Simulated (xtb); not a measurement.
Intended: AgF, singlet, geometry from GFN2-xTB (such geometries of metal compounds can be far from the true shape), GFN2-xTB with ALPB(water) in xtb 6.7.1.

xtb was given this input:
```
$ xtb mol.xyz --gfn 2 --chrg 0 --uhf 0 --alpb water --iterations 3 --json

# file mol.xyz
2

Ag    -0.00000000    -0.00000000    -0.31678464
F      0.00000000     0.00000000     1.65431980
```

What the program printed (banner, timings and long lists left out):

```
          :  -> integral neglect         0.1000000E-07      :
          :  -> SCF convergence          0.1000000E-05 Eh   :
          :  -> wf. convergence          0.1000000E-03 e    :
          :  Broyden damping             0.4000000          :
          :  net charge                          0          :
          :  unpaired electrons                  0          :
          ...................................................
ERROR STOP

Error termination. Backtrace:

 iter      E             dE          RMSdq      gap      omega  full diag
   1     -8.6456169 -0.864562E+01  0.875E+00    3.40       0.0  T
   2     -8.6475903 -0.197341E-02  0.640E+00    3.66       1.0  T
   3     -8.6482640 -0.673617E-03  0.184E+00    3.90       1.0  T

   *** convergence criteria cannot be satisfied within 3 iterations ***

         #    Occupation            Energy/Eh            Energy/eV
      -------------------------------------------------------------
         1        2.0000           -0.7351011             -20.0031
       ...           ...                  ...                  ...
         3        2.0000           -0.4505055             -12.2589
         4        2.0000           -0.4505055             -12.2589
         5        2.0000           -0.4209209             -11.4538
         6        2.0000           -0.4209209             -11.4538
         7        2.0000           -0.4133810             -11.2487
         8        2.0000           -0.4133810             -11.2487
         9        2.0000           -0.4002161             -10.8904 (HOMO)
        10                         -0.2568456              -6.9891 (LUMO)
        11                         -0.1169334              -3.1819
        12                         -0.1169334              -3.1819
        13                          0.1325297               3.6063
      -------------------------------------------------------------
                  HL-Gap            0.1433705 Eh            3.9013 eV
             Fermi-level           -0.3285308 Eh           -8.9398 eV

########################################################################
[ERROR] Program stopped due to fatal error
-3- Single point calculation terminated
-2- xtb_calculator_singlepoint: Electronic structure method terminated
-1- scf: Self consistent charge iterator did not converge
########################################################################

abnormal termination of xtb
```

Task: Diagnose this run.

Result: --iterations 3 is too few SCF cycles. The run doesn't converge: `-1- scf: Self consistent charge iterator did not converge`. Mend: leave the default.
```diff
-$ xtb mol.xyz --gfn 2 --chrg 0 --uhf 0 --alpb water --iterations 3 --json
+$ xtb mol.xyz --gfn 2 --chrg 0 --uhf 0 --alpb water --json
```
The mended run converges to -8.64711 Eh.
